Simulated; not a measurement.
The numbers below are computed, except where a source is named.
Species: Fr3+. Configuration: [Hg] 6p4 (the NIST ground configuration).

Level of theory: non-relativistic Kohn-Sham, BP86, spin-unpolarised, spherical densities, point nucleus; relativity is left out, which matters for an element this heavy (a radial shooting solver on a logarithmic mesh with Libxc functionals).

Energy parts (hartree):
| part | energy |
|---|---|
| total | -22479.8253 |
| kinetic | 22474.8994 |
| electron-nucleus | -53308.9629 |
| Hartree | 8753.8358 |
| exchange-correlation | -399.5976 |

Orbitals (lengths in bohr, moments of r in powers of bohr; r(90%) holds 90 % of the orbital's charge):
orbital  occ.  eigenvalue (hartree)      <r>   <1/r>      <r^2>  r(90%)
1s          2             -3286.679  0.01739   86.45  0.0004039  0.0309
2s          2             -563.0544  0.07294   20.44   0.006232   0.112
2p          6             -543.6014  0.06155   20.49   0.004583  0.0992
3s          2             -139.0372   0.1825   8.002    0.03792   0.266
3p          6             -129.6457   0.1733   7.964    0.03470   0.258
3d         10             -112.0979   0.1506   7.907    0.02642   0.232
4s          2             -33.91186   0.3940   3.575     0.1746   0.562
4p          6             -29.67952   0.3948   3.495     0.1766   0.569
4d         10             -21.82147   0.3944   3.333     0.1788   0.583
4f         14             -11.04152   0.3896   3.064     0.1786   0.607
5s          2              -7.50642   0.8391   1.601     0.7862    1.19
5p          6              -5.96529   0.8842   1.506     0.8772    1.26
5d         10              -3.34360    1.018   1.287      1.179    1.49
5f          0              -0.73045    1.831  0.7191      4.067    2.96
6s          2              -1.74613    1.901  0.6733      4.022    2.69
6p          4              -1.33661    2.129  0.5968      5.055    3.03
7s          0              -0.63146    3.988  0.3209      17.68    5.61

The highest occupied level is 6p at -36.371 eV. The density falls to 0.001 e/bohr^3 at r = 3.84 bohr. Virial ratio -V/T = 2.00022. The electron density at the nucleus is 4.744e+05 e/bohr^3. Summed over all electrons, <r^2> = 53.18 bohr^2, which gives a Langevin (diamagnetic) susceptibility term of -42.1 x 10^-6 cm^3/mol. For comparison, the ionisation energy in NIST's Atomic Spectra Database is 39 eV (theoretical). In exact Kohn-Sham theory the highest level is minus the ionisation energy, but local and semilocal functionals leave it too shallow, through self-interaction and a potential that decays too fast; potentials with the right tail come closer.

Beside tabulated values, note that spin-unpolarised runs miss the spin-polarisation part of the exchange energy of open shells.

Timing: the calculation behind this needed 0.1 s of wall time on one thread (processor not recorded).
